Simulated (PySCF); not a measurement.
Intended: palladium atom (Pd), singlet (core potentials on Pd), HF/def2-SV(P) (PySCF).

Input for PySCF:
```python
from pyscf import gto, scf

mol = gto.Mole()
mol.atom = '''
    Pd    0.00000000    0.00000000    0.00000000
'''
mol.basis = 'def2-sv(p)'
mol.ecp = {'Pd': 'def2-sv(p)'}
mol.verbose = 4
mol.spin = 2
mol.build()

mf = scf.UHF(mol)
mf.kernel()
mf.analyze()
```

The log (banner, timings and long lists left out):

```
PySCF version 2.14.0

[INPUT] verbose = 4
[INPUT] num. atoms = 1
[INPUT] num. electrons = 18
[INPUT] charge = 0
[INPUT] spin (= nelec alpha-beta = 2S) = 2
[INPUT] symmetry False subgroup None
[INPUT] Mole.unit = angstrom
[INPUT] Symbol           X                Y                Z      unit          X                Y                Z       unit  Magmom
[INPUT]  1 Pd     0.000000000000   0.000000000000   0.000000000000 AA    0.000000000000   0.000000000000   0.000000000000 Bohr   0.0

nuclear repulsion = 0
number of shells = 10
number of NR pGTOs = 50
number of NR cGTOs = 24
basis = def2-sv(p)
ecp = {'Pd': 'def2-sv(p)'}

******** <class 'pyscf.scf.uhf.UHF'> ********
method = UHF
initial guess = minao
damping factor = 0
level_shift factor = 0
DIIS = <class 'pyscf.scf.diis.CDIIS'>
diis_start_cycle = 1
diis_space = 8
diis_damp = 0
SCF conv_tol = 1e-09
SCF conv_tol_grad = None
SCF max_cycles = 50
direct_scf = True
direct_scf_tol = 1e-13
number electrons alpha = 10  beta = 8
Set gradient conv threshold to 3.16228e-05
init E= -115.742561291373

cycle= 1 E= -126.858823829232  delta_E= -11.1  |g|= 0.594  |ddm|= 2.17
cycle= 2 E= -126.962671657254  delta_E= -0.104  |g|= 0.294  |ddm|= 1.14
cycle= 3 E= -126.998299105479  delta_E= -0.0356  |g|= 0.025  |ddm|= 0.305
cycle= 4 E= -126.998913445567  delta_E= -0.000614  |g|= 0.00516  |ddm|= 0.101
cycle= 5 E= -126.999003642042  delta_E= -9.02e-05  |g|= 0.00114  |ddm|= 0.061
cycle= 6 E= -126.999007283656  delta_E= -3.64e-06  |g|= 0.000344  |ddm|= 0.0122
cycle= 7 E= -126.999007807456  delta_E= -5.24e-07  |g|= 0.000163  |ddm|= 0.0019
cycle= 8 E= -126.99900796625  delta_E= -1.59e-07  |g|= 5.23e-05  |ddm|= 0.00143
cycle= 9 E= -126.999007978739  delta_E= -1.25e-08  |g|= 8.32e-06  |ddm|= 0.000498
cycle= 10 E= -126.999007978929  delta_E= -1.9e-10  |g|= 1.29e-06  |ddm|= 5.47e-05
Extra cycle  E= -126.999007978931  delta_E= -2.25e-12  |g|= 5.01e-07  |ddm|= 2.62e-06
converged SCF energy = -126.999007978931  <S^2> = 2.0005828  2S+1 = 3.0003885
**** SCF Summaries ****
Total Energy =                        -126.999007978931303
Nuclear Repulsion Energy =               0.000000000000000
One-electron Energy =                 -226.007610466326412
Two-electron Energy =                   99.008602487395109
Two-electron Coulomb Energy =          110.966839344605773
DFT Exchange-Correlation Energy =      -11.958236857210665
**** MO energy ****
                             alpha | beta                alpha | beta
MO #1   energy= -4.0824141082877   | -4.00712684652089  occ= 1 | 1
MO #2   energy= -2.64292302142685  | -2.55957120000082  occ= 1 | 1
MO #3   energy= -2.64278871310268  | -2.51928136419769  occ= 1 | 1
MO #4   energy= -2.57891531027399  | -2.51919593247931  occ= 1 | 1
MO #5   energy= -0.533631467288092 | -0.473464166061021 occ= 1 | 1
MO #6   energy= -0.497126163002511 | -0.43462207368304  occ= 1 | 1
MO #7   energy= -0.471574949417095 | -0.434540262538311 occ= 1 | 1
MO #8   energy= -0.471521571573346 | -0.421616426344611 occ= 1 | 1
MO #9   energy= -0.462930707463342 | 0.0157563556872002 occ= 1 | 0
MO #10  energy= -0.237162620984839 | 0.0754497440568094 occ= 1 | 0
MO #11  energy= 0.0402459309709318 | 0.0754548179193884 occ= 0 | 0
MO #12  energy= 0.0402596056284257 | 0.0779150438462082 occ= 0 | 0
MO #13  energy= 0.0466656321228855 | 0.124862344384289  occ= 0 | 0
MO #14  energy= 0.177700517805403  | 0.229059128514471  occ= 0 | 0
MO #15  energy= 0.47151012992558   | 0.533587108156366  occ= 0 | 0
MO #16  energy= 0.471562652417958  | 0.533602004897275  occ= 0 | 0
MO #17  energy= 0.497239388336372  | 0.540375528269976  occ= 0 | 0
MO #18  energy= 0.523370549562096  | 0.56006255220788   occ= 0 | 0

spin_pop of  0 Pd 4s        0.00052
spin_pop of  0 Pd 5s        0.89997
spin_pop of  0 Pd 6s        0.09129
spin_pop of  0 Pd 7s        0.00591
spin_pop of  0 Pd 8s        0.00222
spin_pop of  0 Pd 4px      -0.00053
spin_pop of  0 Pd 4py      -0.00206
spin_pop of  0 Pd 4pz      -0.00359
spin_pop of  0 Pd 5px       0.00021
spin_pop of  0 Pd 5py       0.00023
spin_pop of  0 Pd 5pz       0.00073
spin_pop of  0 Pd 6px       0.00032
spin_pop of  0 Pd 6py       0.00182
spin_pop of  0 Pd 6pz       0.00286
spin_pop of  0 Pd 4dxy      0.78151
spin_pop of  0 Pd 4dyz     -0.00768
spin_pop of  0 Pd 4dz^2     0.00068
spin_pop of  0 Pd 4dxz     -0.00451
spin_pop of  0 Pd 4dx2-y2    0.00189
spin_pop of  0 Pd 5dxy      0.21076
spin_pop of  0 Pd 5dyz      0.00771
spin_pop of  0 Pd 5dz^2     0.00584
spin_pop of  0 Pd 5dxz      0.00460
spin_pop of  0 Pd 5dx2-y2   -0.00070
In total            10.00000 | 8.00000
Dipole moment(X, Y, Z, Debye): -0.00000, -0.00000, -0.00000
```

Task: Find the mistake and give the fix.

Result: The spin was typed as 2, another state of the same parity. The run ends without an error, but with the wrong result: -126.99901 Eh against -127.00035 Eh for the correct input (0.84 kcal/mol). Signs: electrons (alpha, beta) 10, 8 in place of 9, 9; <S^2> 2.00 in place of 0.00. Mend: spin=0.
```diff
 mol.ecp = {'Pd': 'def2-sv(p)'}
-mol.spin = 2
 mol.build()
-mf = scf.UHF(mol)
+mf = scf.RHF(mol)
 mf.kernel()
```
